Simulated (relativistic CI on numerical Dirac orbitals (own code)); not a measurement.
Calculated at this level of theory: Dirac-Coulomb-Breit CI, orbitals from a KLI potential per configuration, QED by a radiative potential, unscaled Slater integrals (own radial code, finite nucleus).

The strongest absorption lines from the ground level of an ion, among the configurations computed and to levels below about 111 eV (vacuum wavelength in Å, gf): 111.80 (0.069), 111.90 (0.3), 112.30 (0.12), 115.07 (0.06), 117.37 (0.044), 121.34 (0.25), 127.62 (0.15), 129.08 (0.15).

Question: Which ion is it?
A. Ac XVII
B. Ac XV
C. Pa XIX
D. At XIII

Answer: A. Ac XVII has 73 electrons and the ground level 5s2 5p6 5d5 4P_5/2; the strongest line goes to 5s2 5p6 5d4 6p 2G°_7/2. The pattern of lines fixes the number of electrons, and along that sequence the line energies rise steadily with the charge (about as its square where n changes within one kind of shell, about linearly where n is kept but much faster in heavy ions where fine structure, which grows about as Z⁴, sets the gap, and irregularly where shells cross), which fixes Z. Configurations outside the model, such as inner-shell arrays, can give stronger lines. At this charge energies of transitions that change n are usually good to better than 1 %, and those within a shell (Δn = 0) to a few per cent. Terms inside the open d or f shell come out 10 to 20 % too wide with unscaled integrals.

LS names give the leading component of a level, which can be under half, so a name can repeat, a term be missing and a line seem to break the LS rules.

The calculation behind this took 2.7 s (wall time) on one thread of Arm Neoverse N1. The host was shared with other jobs, which can slow a run.
